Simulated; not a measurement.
# Nudged elastic band run: C₂H₉AlGe

Input:

```yaml
crystal:
  periodic: [false, false, false]
  atoms:
    - { symbol: C, position_ang: [-2.138215, 0.148119, 1.209234] }
    - { symbol: Al, position_ang: [-0.922557, -0.843041, 0.00901] }
    - { symbol: C, position_ang: [1.041123, -0.651932, 0.09475] }
    - { symbol: Ge, position_ang: [1.819267, 0.729137, -1.115939] }
    - { symbol: H, position_ang: [-2.838794, -0.544156, 1.727727] }
    - { symbol: H, position_ang: [-1.617077, 0.748441, 1.983929] }
    - { symbol: H, position_ang: [-2.77983, 0.844059, 0.622303] }
    - { symbol: H, position_ang: [-1.543928, -1.817883, -1.098833] }
    - { symbol: H, position_ang: [1.536658, -1.607446, -0.182966] }
    - { symbol: H, position_ang: [1.376087, -0.384151, 1.120081] }
    - { symbol: H, position_ang: [1.240587, 2.136668, -0.779155] }
    - { symbol: H, position_ang: [3.369344, 0.796428, -0.973633] }
    - { symbol: H, position_ang: [1.477535, 0.410956, -2.601807] }
basis:
  gaussian: { orbitals: def2-SVP }
hamiltonian:
  xc: blyp
neb:
  order_check: false
  images: 5
  f_tol: 0.03
  max_iterations: 60
  final_atoms:
    - { symbol: C, position_ang: [-2.27752637, 0.04449538, 1.16882755] }
    - { symbol: Al, position_ang: [-0.37194834, 0.48608533, 0.98493678] }
    - { symbol: C, position_ang: [1.3997348, 0.67704148, 0.69255741] }
    - { symbol: Ge, position_ang: [2.06761302, 1.05408804, -1.09108247] }
    - { symbol: H, position_ang: [-2.53772095, -0.84177518, 0.55510951] }
    - { symbol: H, position_ang: [-2.50143362, -0.19992445, 2.22894214] }
    - { symbol: H, position_ang: [-2.92839541, 0.89063188, 0.87025055] }
    - { symbol: H, position_ang: [-1.19076635, -3.32675645, -1.09471237] }
    - { symbol: H, position_ang: [-0.50963333, -3.03600784, -0.89523765] }
    - { symbol: H, position_ang: [2.13229585, 0.75165937, 1.51592095] }
    - { symbol: H, position_ang: [2.69671654, 2.47919477, -1.25583819] }
    - { symbol: H, position_ang: [3.15907643, 0.03115283, -1.55410215] }
    - { symbol: H, position_ang: [0.88218772, 0.95531384, -2.11087109] }
  initial_path:
    images:
      - { positions_ang: [[-2.138215, 0.148119, 1.209234], [-0.922557, -0.843041, 0.00901], [1.041123, -0.651932, 0.09475], [1.819267, 0.729137, -1.115939], [-2.838794, -0.544156, 1.727727], [-1.617077, 0.748441, 1.983929], [-2.77983, 0.844059, 0.622303], [-1.543928, -1.817883, -1.098833], [1.536658, -1.607446, -0.182966], [1.376087, -0.384151, 1.120081], [1.240587, 2.136668, -0.779155], [3.369344, 0.796428, -0.973633], [1.477535, 0.410956, -2.601807]] }
      - { positions_ang: [[-2.03806088, 0.18320575, 1.12044033], [-0.83799937, -0.91454574, 0.04917221], [1.11133634, -0.65937949, 0.0651434], [1.75935033, 0.80467622, -1.08687743], [-2.86841726, -0.39344223, 1.44690305], [-1.60852771, 0.66582278, 1.98314425], [-2.45191793, 0.9772893, 0.53375868], [-1.43256489, -2.01519566, -0.88015846], [1.22008886, -1.86113043, -0.12191635], [1.48174848, -0.43171712, 1.10170627], [1.10399915, 2.13392792, -0.6261859], [3.28065574, 0.94739011, -1.01330822], [1.30050914, 0.52829759, -2.55712082]] }
      - { positions_ang: [[-1.93790676, 0.2182925, 1.03164666], [-0.75344174, -0.98605047, 0.08933441], [1.18154967, -0.66682697, 0.0355368], [1.69943366, 0.88021544, -1.05781587], [-2.89804052, -0.24272845, 1.16607911], [-1.59997842, 0.58320456, 1.9823595], [-2.12400586, 1.1105196, 0.44521436], [-1.32120177, -2.21250833, -0.66148392], [0.90351972, -2.11481487, -0.06086669], [1.58740996, -0.47928323, 1.08333154], [0.96741129, 2.13118783, -0.47321681], [3.19196749, 1.09835222, -1.05298345], [1.12348328, 0.64563918, -2.51243464]] }
      - { positions_ang: [[-1.83775264, 0.25337925, 0.94285299], [-0.6688841, -1.05755521, 0.12949662], [1.25176301, -0.67427446, 0.0059302], [1.639517, 0.95575466, -1.0287543], [-2.92766377, -0.09201468, 0.88525516], [-1.59142914, 0.50058634, 1.98157476], [-1.79609379, 1.2437499, 0.35667003], [-1.20983866, -2.40982099, -0.44280938], [0.58695058, -2.3684993, 0.00018296], [1.69307144, -0.52684935, 1.06495681], [0.83082344, 2.12844775, -0.32024771], [3.10327923, 1.24931433, -1.09265867], [0.94645741, 0.76298077, -2.46774847]] }
      - { positions_ang: [[-1.98434388, 0.18375129, 1.01817784], [-0.56990551, -0.54300836, 0.41464334], [1.30108694, -0.22383581, 0.23480594], [1.78221567, 0.98853245, -1.04953036], [-2.79768283, -0.34193484, 0.77520661], [-1.89476397, 0.26708274, 2.06403055], [-2.17352766, 1.12604389, 0.52786354], [-1.20348122, -2.71546614, -0.66011038], [0.22142261, -2.59100215, -0.29829057], [1.83947957, -0.10067978, 1.21527819], [1.4527878, 2.24536342, -0.63211121], [3.1218783, 0.8432605, -1.24647316], [0.92503418, 0.82709179, -2.34878934]] }
      - { positions_ang: [[-2.13093513, 0.11412333, 1.0935027], [-0.47092692, -0.02846152, 0.69979006], [1.35041087, 0.22660284, 0.46368168], [1.92491435, 1.02131024, -1.07030641], [-2.66770189, -0.59185501, 0.66515806], [-2.19809879, 0.03357914, 2.14648635], [-2.55096154, 1.00833789, 0.69905705], [-1.19712379, -3.02111129, -0.87741138], [-0.14410536, -2.813505, -0.59676411], [1.98588771, 0.32548979, 1.36559957], [2.07475217, 2.36227909, -0.9439747], [3.14047736, 0.43720667, -1.40028765], [0.90361095, 0.89120282, -2.22983022]] }
      - { positions_ang: [[-2.27752637, 0.04449538, 1.16882755], [-0.37194834, 0.48608533, 0.98493678], [1.3997348, 0.67704148, 0.69255741], [2.06761302, 1.05408804, -1.09108247], [-2.53772095, -0.84177518, 0.55510951], [-2.50143362, -0.19992445, 2.22894214], [-2.92839541, 0.89063188, 0.87025055], [-1.19076635, -3.32675645, -1.09471237], [-0.50963333, -3.03600784, -0.89523765], [2.13229585, 0.75165937, 1.51592095], [2.69671654, 2.47919477, -1.25583819], [3.15907643, 0.03115283, -1.55410215], [0.88218772, 0.95531384, -2.11087109]] }
```

Launched with:

```bash
$ dft run input.yaml --threads 2 --pin off --max-ram 3072MiB --backend cpu --events-out ev --progress --plain --runs-dir out
```

Output, in part (warnings, iteration lines):

```
NEB end point (image 0): max|allowed force component| = 1.987e-2 eV/Å (the criterion of neb.relax_end_points is 1.000e-2)
NEB end point (image 6): max|allowed force component| = 1.105e-2 eV/Å (the criterion of neb.relax_end_points is 1.000e-2)
NEB iter   1: max|band force component| = 6.853e0 eV/Å  barrier→ = 7.3257 eV  barrier← = 4.7876 eV  Δτ_max = 0.2000 Å  (218 SCF iters)
NEB iter   2: max|band force component| = 3.916e0 eV/Å  barrier→ = 4.7222 eV  barrier← = 2.1840 eV  Δτ_max = 0.2000 Å  (155 SCF iters)
NEB iter   3: max|band force component| = 7.946e0 eV/Å  barrier→ = 3.8006 eV  barrier← = 1.2624 eV  Δτ_max = 0.0997 Å  (157 SCF iters)
NEB iter   4: max|band force component| = 1.541e0 eV/Å  barrier→ = 3.8743 eV  barrier← = 1.3361 eV  Δτ_max = 0.2000 Å  (152 SCF iters)
NEB iter   5: max|band force component| = 3.381e0 eV/Å  barrier→ = 3.8272 eV  barrier← = 1.2890 eV  Δτ_max = 0.0991 Å  (155 SCF iters)
NEB iter   6: max|band force component| = 1.324e0 eV/Å  barrier→ = 3.6418 eV  barrier← = 1.1036 eV  Δτ_max = 0.2000 Å  (147 SCF iters)
NEB iter   7: max|band force component| = 5.401e0 eV/Å  barrier→ = 3.7328 eV  barrier← = 1.1947 eV  Δτ_max = 0.1005 Å  (146 SCF iters)
NEB iter   8: max|band force component| = 1.156e0 eV/Å  barrier→ = 3.3265 eV  barrier← = 0.7883 eV  Δτ_max = 0.1983 Å  (147 SCF iters)
NEB iter   9: max|band force component| = 3.778e-1 eV/Å  barrier→ = 3.1723 eV  barrier← = 0.6342 eV  CI = image 3  Δτ_max = 0.1990 Å  (146 SCF iters)
NEB iter  10: max|band force component| = 2.761e-1 eV/Å  barrier→ = 3.1048 eV  barrier← = 0.5666 eV  CI = image 3  Δτ_max = 0.1998 Å  (147 SCF iters)
NEB iter  11: max|band force component| = 3.702e-1 eV/Å  barrier→ = 3.0398 eV  barrier← = 0.5016 eV  CI = image 3  Δτ_max = 0.2000 Å  (143 SCF iters)
NEB iter  12: max|band force component| = 4.891e-1 eV/Å  barrier→ = 2.9617 eV  barrier← = 0.4235 eV  CI = image 3  Δτ_max = 0.2000 Å  (143 SCF iters)
NEB iter  13: max|band force component| = 5.857e-1 eV/Å  barrier→ = 2.8762 eV  barrier← = 0.3380 eV  CI = image 3  Δτ_max = 0.2000 Å  (145 SCF iters)
NEB iter  14: max|band force component| = 5.680e-1 eV/Å  barrier→ = 2.7893 eV  barrier← = 0.2511 eV  CI = image 3  Δτ_max = 0.2000 Å  (144 SCF iters)
NEB iter  15: max|band force component| = 4.878e-1 eV/Å  barrier→ = 2.7087 eV  barrier← = 0.1706 eV  CI = image 3  Δτ_max = 0.2000 Å  (144 SCF iters)
NEB iter  16: max|band force component| = 4.731e-1 eV/Å  barrier→ = 2.6489 eV  barrier← = 0.1107 eV  CI = image 3  Δτ_max = 0.2000 Å  (143 SCF iters)
NEB iter  17: max|band force component| = 1.041e0 eV/Å  barrier→ = 2.6697 eV  barrier← = 0.1315 eV  CI = image 3  Δτ_max = 0.1001 Å  (144 SCF iters)
NEB iter  18: max|band force component| = 1.109e0 eV/Å  barrier→ = 2.6638 eV  barrier← = 0.1256 eV  CI = image 3  Δτ_max = 0.2000 Å  (148 SCF iters)
NEB iter  19: max|band force component| = 1.248e0 eV/Å  barrier→ = 2.7257 eV  barrier← = 0.1875 eV  CI = image 3  Δτ_max = 0.2000 Å  (143 SCF iters)
NEB iter  20: max|band force component| = 1.064e0 eV/Å  barrier→ = 2.7446 eV  barrier← = 0.2064 eV  CI = image 3  Δτ_max = 0.1990 Å  (144 SCF iters)
NEB iter  21: max|band force component| = 8.489e-1 eV/Å  barrier→ = 2.7879 eV  barrier← = 0.2497 eV  CI = image 3  Δτ_max = 0.1953 Å  (145 SCF iters)
NEB iter  22: max|band force component| = 5.046e-1 eV/Å  barrier→ = 2.8283 eV  barrier← = 0.2901 eV  CI = image 3  Δτ_max = 0.1984 Å  (144 SCF iters)
NEB iter  23: max|band force component| = 3.866e-1 eV/Å  barrier→ = 2.8555 eV  barrier← = 0.3173 eV  CI = image 3  Δτ_max = 0.1994 Å  (149 SCF iters)
NEB iter  24: max|band force component| = 3.144e-1 eV/Å  barrier→ = 2.8110 eV  barrier← = 0.2728 eV  CI = image 3  Δτ_max = 0.2000 Å  (144 SCF iters)
NEB iter  25: max|band force component| = 3.902e-1 eV/Å  barrier→ = 2.7571 eV  barrier← = 0.2189 eV  CI = image 3  Δτ_max = 0.2000 Å  (145 SCF iters)
NEB iter  26: max|band force component| = 3.910e-1 eV/Å  barrier→ = 2.7487 eV  barrier← = 0.2105 eV  CI = image 3  Δτ_max = 0.1998 Å  (145 SCF iters)
NEB iter  27: max|band force component| = 3.173e-1 eV/Å  barrier→ = 2.7570 eV  barrier← = 0.2188 eV  CI = image 3  Δτ_max = 0.2000 Å  (145 SCF iters)
NEB iter  28: max|band force component| = 4.409e-1 eV/Å  barrier→ = 2.7728 eV  barrier← = 0.2347 eV  CI = image 3  Δτ_max = 0.1002 Å  (144 SCF iters)
NEB iter  29: max|band force component| = 3.081e-1 eV/Å  barrier→ = 2.7652 eV  barrier← = 0.2270 eV  CI = image 3  Δτ_max = 0.1003 Å  (148 SCF iters)
NEB iter  30: max|band force component| = 1.918e-1 eV/Å  barrier→ = 2.7576 eV  barrier← = 0.2194 eV  CI = image 3  Δτ_max = 0.1002 Å  (146 SCF iters)
NEB iter  31: max|band force component| = 1.367e-1 eV/Å  barrier→ = 2.7545 eV  barrier← = 0.2163 eV  CI = image 3  Δτ_max = 0.1001 Å  (141 SCF iters)
NEB iter  32: max|band force component| = 9.192e-2 eV/Å  barrier→ = 2.7525 eV  barrier← = 0.2144 eV  CI = image 3  Δτ_max = 0.0999 Å  (143 SCF iters)
NEB iter  33: max|band force component| = 7.631e-2 eV/Å  barrier→ = 2.7514 eV  barrier← = 0.2133 eV  CI = image 3  Δτ_max = 0.2000 Å  (144 SCF iters)
NEB iter  34: max|band force component| = 1.055e-1 eV/Å  barrier→ = 2.7495 eV  barrier← = 0.2113 eV  CI = image 3  Δτ_max = 0.1002 Å  (146 SCF iters)
NEB iter  35: max|band force component| = 1.132e-1 eV/Å  barrier→ = 2.7501 eV  barrier← = 0.2119 eV  CI = image 3  Δτ_max = 0.1004 Å  (147 SCF iters)
NEB iter  36: max|band force component| = 1.079e-1 eV/Å  barrier→ = 2.7487 eV  barrier← = 0.2105 eV  CI = image 3  Δτ_max = 0.1005 Å  (144 SCF iters)
NEB iter  37: max|band force component| = 9.639e-2 eV/Å  barrier→ = 2.7480 eV  barrier← = 0.2099 eV  CI = image 3  Δτ_max = 0.1002 Å  (147 SCF iters)
NEB iter  38: max|band force component| = 1.075e-1 eV/Å  barrier→ = 2.7476 eV  barrier← = 0.2094 eV  CI = image 3  Δτ_max = 0.0501 Å  (146 SCF iters)
NEB iter  39: max|band force component| = 8.240e-2 eV/Å  barrier→ = 2.7471 eV  barrier← = 0.2089 eV  CI = image 3  Δτ_max = 0.0501 Å  (149 SCF iters)
NEB iter  40: max|band force component| = 6.283e-2 eV/Å  barrier→ = 2.7469 eV  barrier← = 0.2087 eV  CI = image 3  Δτ_max = 0.1001 Å  (147 SCF iters)
NEB iter  41: max|band force component| = 4.578e-2 eV/Å  barrier→ = 2.7468 eV  barrier← = 0.2086 eV  CI = image 3  Δτ_max = 0.1000 Å  (148 SCF iters)
NEB iter  42: max|band force component| = 6.315e-2 eV/Å  barrier→ = 2.7468 eV  barrier← = 0.2086 eV  CI = image 3  Δτ_max = 0.0500 Å  (146 SCF iters)
NEB iter  43: max|band force component| = 4.480e-2 eV/Å  barrier→ = 2.7467 eV  barrier← = 0.2085 eV  CI = image 3  Δτ_max = 0.0500 Å  (141 SCF iters)
NEB iter  44: max|band force component| = 5.432e-2 eV/Å  barrier→ = 2.7467 eV  barrier← = 0.2085 eV  CI = image 3  Δτ_max = 0.0500 Å  (142 SCF iters)
NEB iter  45: max|band force component| = 5.553e-2 eV/Å  barrier→ = 2.7467 eV  barrier← = 0.2085 eV  CI = image 3  Δτ_max = 0.1000 Å  (139 SCF iters)
NEB iter  46: max|band force component| = 6.548e-2 eV/Å  barrier→ = 2.7467 eV  barrier← = 0.2085 eV  CI = image 3  Δτ_max = 0.0997 Å  (139 SCF iters)
NEB iter  47: max|band force component| = 5.770e-2 eV/Å  barrier→ = 2.7467 eV  barrier← = 0.2085 eV  CI = image 3  Δτ_max = 0.0997 Å  (140 SCF iters)
NEB iter  48: max|band force component| = 6.694e-2 eV/Å  barrier→ = 2.7467 eV  barrier← = 0.2085 eV  CI = image 3  Δτ_max = 0.0999 Å  (141 SCF iters)
NEB iter  49: max|band force component| = 6.368e-2 eV/Å  barrier→ = 2.7467 eV  barrier← = 0.2085 eV  CI = image 3  Δτ_max = 0.0999 Å  (140 SCF iters)
NEB iter  50: max|band force component| = 5.645e-2 eV/Å  barrier→ = 2.7467 eV  barrier← = 0.2085 eV  CI = image 3  Δτ_max = 0.0999 Å  (141 SCF iters)
NEB iter  51: max|band force component| = 5.825e-2 eV/Å  barrier→ = 2.7467 eV  barrier← = 0.2085 eV  CI = image 3  Δτ_max = 0.0501 Å  (141 SCF iters)
NEB iter  52: max|band force component| = 5.058e-2 eV/Å  barrier→ = 2.7468 eV  barrier← = 0.2087 eV  CI = image 3  Δτ_max = 0.0501 Å  (141 SCF iters)
NEB iter  53: max|band force component| = 5.333e-2 eV/Å  barrier→ = 2.7467 eV  barrier← = 0.2085 eV  CI = image 3  Δτ_max = 0.0501 Å  (147 SCF iters)
NEB iter  54: max|band force component| = 8.504e-2 eV/Å  barrier→ = 2.7459 eV  barrier← = 0.2077 eV  CI = image 3  Δτ_max = 0.1002 Å  (146 SCF iters)
NEB iter  55: max|band force component| = 1.064e-1 eV/Å  barrier→ = 2.7402 eV  barrier← = 0.2020 eV  CI = image 3  Δτ_max = 0.0502 Å  (148 SCF iters)
NEB iter  56: max|band force component| = 2.595e-1 eV/Å  barrier→ = 2.7302 eV  barrier← = 0.1920 eV  CI = image 3  Δτ_max = 0.0502 Å  (150 SCF iters)
NEB iter  57: max|band force component| = 2.205e-1 eV/Å  barrier→ = 2.7134 eV  barrier← = 0.1752 eV  CI = image 3  Δτ_max = 0.1003 Å  (143 SCF iters)
NEB iter  58: max|band force component| = 2.727e-1 eV/Å  barrier→ = 2.6784 eV  barrier← = 0.1402 eV  CI = image 3  Δτ_max = 0.2000 Å  (147 SCF iters)
NEB iter  59: max|band force component| = 4.660e-1 eV/Å  barrier→ = 2.6440 eV  barrier← = 0.1058 eV  CI = image 3  Δτ_max = 0.1000 Å  (148 SCF iters)
NEB iter  60: max|band force component| = 4.101e-1 eV/Å  barrier→ = 2.6095 eV  barrier← = 0.0714 eV  CI = image 3  Δτ_max = 0.0497 Å  (142 SCF iters)
Error: NEB band did not converge after 60 iterations: max|band force component| = 4.10e-1 eV/Å (threshold 3.0e-2); raise `neb.max_iterations` in a new run, which can start from the last band evaluated (`neb.initial_path`, with `crystal.atoms` and `neb.final_atoms` set to its first and last images), …
```

It did not converge within its limit. The band didn't meet its force threshold, so its energies are provisional: the largest band force was still 0.41 eV/Å, and over the last iterations the top moved between 2.61 and 2.68 eV. Neighbouring images lie up to 5.9 Å apart, so the band is torn or far too coarse. Inner images lie below an end point, which means an intermediate or an end that isn't the lowest structure nearby. The orbitals stay closed-shell, which can raise the energy where a bond breaks towards radicals; this wasn't checked here.

Final band (atoms are numbered from 1 in the order of the input):

```csv
image,path coordinate (Å),energy (eV),Al2–H8 (Å),C3–H9 (Å),H8–H9 (Å)
0,0.00,0.00,1.60,1.11,3.22
1,5.90,0.01,1.60,1.11,3.91
2,11.80,0.02,1.60,1.11,3.94
3,17.70,2.61,1.95,2.31,0.80
4,22.19,2.52,4.73,3.35,0.77
5,26.68,2.52,4.82,3.22,0.77
6,31.17,2.54,4.42,4.47,0.77
```

Run time: 10 min on 2 threads of Arm Neoverse V2 (shared host), peak memory 0.17 GiB.
